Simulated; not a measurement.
`O[CH2][Zn][F]` + H₂ → `O[CH2][ZnH]` + H–F at 700 K and 1 bar (hydrogenolysis of a Zn–F bond).

Computed with an electronic-structure code on PBE0-D4/def2-TZVP structures; ΔE is electronic, products minus reactants. CCSD(T)/CBS is the MP2 limit (def2-TZVPP, def2-QZVPP) plus CCSD(T) − MP2 in def2-TZVPP, frozen cores. This one scheme is used for every species. Scalar relativity is left out up to krypton. Each species was taken in one conformer, which may not be the lowest.

```csv
species,CCSD(T)/CBS energy (Eh),H − E (kJ/mol),S (J/(mol·K))
`O[CH2][Zn][F]`,-1993.21324,170.8,401.7
H₂,-1.17544,46.8,155.3
`O[CH2][ZnH]`,-1893.96502,175.9,372.4
H–F,-100.39570,45.2,198.5
```

H − E and S are ideal-gas, rigid-rotor, harmonic terms from PBE0-D4/def2-TZVP, for one conformer and one mirror image of each species. The MP2-based limit puts H₂ 0.8 mEh under its directly extrapolated value; such offsets cancel only in part. 1 Eh = 2625.50 kJ/mol, R = 8.31446 J/(mol·K).

Problem. By hand: ΔE, ΔH, ΔS and ΔG.

Solution. ΔE = (-1893.96502) + (-100.39570) − (-1993.21324) − (-1.17544) = 0.02796 Eh = 73.4 kJ/mol. Δ(H − E) = 175.9 + 45.2 − 170.8 − 46.8 = 3.5, so ΔH = 76.9 kJ/mol. ΔS = 372.4 + 198.5 − 401.7 − 155.3 = 13.9 J/(mol·K). ΔG = 76.9 − 700 × (13.9)/1000 = 67.2 kJ/mol.

Problem. By hand: the equilibrium constant, and the temperature at which ΔG would vanish if ΔH and ΔS stayed fixed.

Solution. log₁₀ K = −ΔG/(RT ln 10) = -5.0. ΔG = 0 at ΔH/ΔS = 5532 K, far beyond where these terms or the molecules hold.

The number of gas molecules stays the same, so ΔS is small and ΔH decides. A doubt of 5 kJ/mol in ΔE shifts log₁₀ K by 0.4 here. Other conformers and mirror images would add mixing entropy, several J/(mol·K) or more a flexible species. These are equilibria of isolated gas molecules and say nothing of rates. Largest T1 diagnostic: 0.016 (customary marks: 0.02 for closed shells, 0.045 for open ones).

Wall-clock times of runs on species here (2 to 7 atoms): CCSD(T)/def2-TZVPP single point (2 runs), 0.1 to 0.25 s each on 2 threads; CCSD(T)/def2-QZVPP single point (2 runs), 0.15 to 0.75 s each on 2 threads; PBE0-D4/def2-TZVPP single point (4 runs), 0.05 to 3 s each on 2 to 4 threads; PBE0-D4/def2-TZVP relaxation (4 runs), 0.15 to 22 s each on 2 to 4 threads; PBE0-D4/def2-TZVP vibrational analysis (4 runs), 0.15 to 85 s each on 2 to 4 threads. They ran on Arm Neoverse V1 or Arm Neoverse V2 (where recorded). Some hosts were shared, and the program was a development build.
